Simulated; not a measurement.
Computed with an electronic-structure code on PBE0-D4/def2-TZVP structures; ΔE is electronic, products minus reactants. CCSD(T)/CBS adds triple-zeta CCSD(T) − MP2 to the extrapolated MP2 energy (def2 sets, frozen cores). This one scheme is used for every species, atoms too. DFT in def2-TZVPP. Open shells (•) are unrestricted, without spin–orbit coupling. Spin–orbit coupling would lower the free atoms: a little for C; strongly for In. Elements past krypton have def2 core potentials. For In outer-core shells are correlated without core-valence functions, so the limit isn't a true one: a few kJ/mol of doubt a bond, and 10 to 20 or more in all where bonds break to atoms.

Reaction (atomization): `C[CH](C)[InH2]` → 3 C• + 9 H• + In•

`C[CH](C)[InH2]`:

Cartesian coordinates in Å:
```
C -0.222 -0.198 1.456
C -0.261 -0.399 -0.053
C 1.115 -0.774 -0.590
In -0.998 1.393 -1.053
H 0.169 -1.092 1.960
H 0.431 0.635 1.736
H -1.210 0.003 1.880
H -0.963 -1.206 -0.286
H 1.846 0.024 -0.425
H 1.104 -0.995 -1.662
H 1.502 -1.668 -0.083
H -2.376 1.399 -2.102
H -0.137 2.877 -0.779
```

```json
{"species": "`C[CH](C)[InH2]`", "ωB97M-V energy (Eh)": "-309.73871"}
{"species": "C•", "ωB97M-V energy (Eh)": "-37.84639"}
{"species": "H•", "ωB97M-V energy (Eh)": "-0.49411"}
{"species": "In•", "ωB97M-V energy (Eh)": "-190.06086"}
```

**Question.** Work out ΔE.

**Answer.** ΔE = 9 × (-0.49411) + 3 × (-37.84639) + (-190.06086) − (-309.73871) = 1.69169 Eh = +4441.5 kJ/mol. CCSD(T)/CBS gives +4438.4 kJ/mol.

Largest T1 diagnostic among the species: 0.015.

From r2SCAN to r2SCAN0 (25 % exact exchange), in def2-TZVPP and without D4, ΔE moves by −31.7 kJ/mol: exact exchange takes away binding that semilocal exchange gives to molecules. In def2-TZVPP, CCSD(T) changes the Hartree–Fock value by +1020.9 kJ/mol (the triples alone add +49.0 kJ/mol) and MP2 changes it by +1021.5 kJ/mol; breaking electron pairs costs correlation energy, which Hartree–Fock lacks.

For atomizations the MP2-based limit and the directly extrapolated one differ by several kJ/mol either way, and by 10 to 25 for some Ge, Se and Sn compounds, so smaller differences from it don't rank the levels.

Wall times of runs on species here (13 atoms): PBE0-D4/def2-TZVPP single point, 7 s on 2 threads; B97M-V/def2-TZVPP single point, 18 s on 2 threads; wB97M-V/def2-TZVPP single point, 24 s on 2 threads; CCSD(T)/def2-TZVPP single point, 34 s on one NVIDIA H100 GPU, with 2 threads; PBE0-D4/def2-TZVP relaxation, 79 s on 2 threads; PBE0-D4/def2-TZVP vibrational analysis, 10 min on 2 threads. The processor wasn't recorded. Some GPUs were shared, and the program was a development build.
